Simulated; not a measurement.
Relaxations of different proposals for one formula. C5H10Si, drawn as C#C[Si](C)(C)C. Multiplicity 1 throughout.

Atoms are numbered as in this geometry, which each start damages in one way:

```xyz
16

C     -1.2106    -1.0199    -1.0028
Si    -0.0195     0.0085     0.0012
C      0.0210     1.7490    -0.6722
C     -0.5755     0.0431     1.7828
C      1.6412    -0.7180    -0.1002
C      2.7434    -1.2002    -0.1674
H     -2.2251    -0.5755    -0.9406
H     -1.2346    -2.0542    -0.6025
H     -0.8801    -1.0403    -2.0616
H     -0.9940     2.1925    -0.6101
H      0.3513     1.7283    -1.7310
H      0.7287     2.3601    -0.0754
H      0.1323     0.6544     2.3793
H     -1.5903     0.4871     1.8441
H     -0.5997    -0.9913     2.1828
H      3.7114    -1.6237    -0.2265
```
Charge 0, spin multiplicity 1.

Calculation: PBE0/def2-TZVP, restricted as run.

|  | start | first stationary point | final structure | point group | ΔE (kcal/mol) |
|---|---|---|---|---|---|
| A | bond Si2-C5 stretched by 0.5 A | minimum | same bonds | C3v | 0.0 |
| B | positions of C1 and Si2 exchanged | minimum | C#CC(C)(C)[SiH3] | Cs | 37.3 |
| C | all coordinates scaled by 1.40 | minimum | same bonds | C3v | 0.0 |
| D | bond Si2-C3 stretched by 0.9 A | minimum | same bonds | C3v | 0.0 |
| E | all coordinates scaled by 0.85 | minimum | same bonds | C3v | 0.0 |
| F | every atom displaced at random, sigma 0.10 A | minimum | same bonds | C3v | 0.0 |
| G | positions of Si2 and C3 exchanged | minimum | C#CC(C)(C)[SiH3] | Cs | 37.3 |

ΔE is the electronic energy of the final structure above the lowest one found. Bonds are judged by distance (1.2 times the sum of covalent radii, 1.32 for bridging hydrogen, 1.5 where pieces are held stiffly; atoms across a flat four-ring of two O, N, S or halogen bridges, and doubly bridged s-block atoms, are not joined). An optimiser finds the nearest stationary point, so a lower structure may exist.
